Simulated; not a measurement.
# Reading a saddle point

A first-order saddle point of SiPNH$_{8}$O, singlet, PBE0-D4/def2-TZVP, with one imaginary mode of 283i cm⁻¹:

```json
{"atom": "Si1", "x (Å)": "-0.7984", "y (Å)": "0.3296", "z (Å)": "0.8635"}
{"atom": "N2", "x (Å)": "-0.1759", "y (Å)": "-1.3175", "z (Å)": "0.2189"}
{"atom": "H3", "x (Å)": "-1.6317", "y (Å)": "-0.1889", "z (Å)": "1.9834"}
{"atom": "H4", "x (Å)": "-1.7157", "y (Å)": "0.8777", "z (Å)": "-0.1508"}
{"atom": "O5", "x (Å)": "0.3263", "y (Å)": "1.2006", "z (Å)": "1.6539"}
{"atom": "H6", "x (Å)": "0.3096", "y (Å)": "-0.9000", "z (Å)": "-0.6488"}
{"atom": "P7", "x (Å)": "0.9748", "y (Å)": "1.0506", "z (Å)": "-1.4026"}
{"atom": "H8", "x (Å)": "-0.8956", "y (Å)": "-2.0103", "z (Å)": "0.0176"}
{"atom": "H9", "x (Å)": "0.5234", "y (Å)": "-1.7302", "z (Å)": "0.8328"}
{"atom": "H10", "x (Å)": "0.9143", "y (Å)": "1.6435", "z (Å)": "1.0227"}
{"atom": "H11", "x (Å)": "0.1588", "y (Å)": "0.8657", "z (Å)": "-2.5488"}
{"atom": "H12", "x (Å)": "2.0101", "y (Å)": "0.1793", "z (Å)": "-1.8420"}
```

Computed with an electronic-structure code (basis: def2-TZVPP and def2-QZVPP); correlated methods freeze the cores. Extrapolation: Hartree–Fock as exp(−7.88 √X), correlation as X^−2.97.

Problem. Which contacts change along the imaginary mode, and what lies on either side? (A judgement: the text doesn't fix the answer.)

Solution. The calculation gives: The step is SiNH₅O ([NH2][SiH2][OH]) + PH₃ → SiPH₅O ([OH][SiH2][PH2]) + NH₃, with the molecules in contact on both sides. Shortening one way: Si1–P7, N2–H6; lengthening the same way: Si1–N2, H6–P7.
```json
{"pair": "Si1–P7", "one side (Å)": "3.91", "saddle (Å)": "2.97", "other side (Å)": "2.27"}
{"pair": "N2–H6", "one side (Å)": "3.37", "saddle (Å)": "1.08", "other side (Å)": "1.01"}
{"pair": "Si1–N2", "one side (Å)": "1.72", "saddle (Å)": "1.88", "other side (Å)": "2.75"}
{"pair": "H6–P7", "one side (Å)": "1.42", "saddle (Å)": "2.19", "other side (Å)": "3.17"}
```

Problem. Which side is lower, and how far does the saddle lie above each? (Judge from chemistry; the value comes from the calculation.)

Solution. The calculation gives: The side with Si1–N2, H6–P7 short is lower by 10.95 kcal/mol; the saddle lies 39.82 kcal/mol above it and 28.87 kcal/mol above the other (CCSD(T) at an estimated basis limit (MP2 extrapolated from triple and quadruple zeta, plus CCSD(T) − MP2 in triple zeta); electronic energies).

No T1 diagnostic of these runs exceeds 0.013.

Labels in which every atom is bracketed show which atoms are joined, not bond orders.

For scale, one of the runs: CCSD(T)/def2-TZVPP, 258 basis functions, launched by `dft run in.yaml --threads 4 --pin off --events-out ev --progress --plain --max-ram 9574MiB`. Hardware: 4 CPU threads of an Arm Neoverse V2, shared host. Wall time 2 min; peak host memory 5.7 GiB.
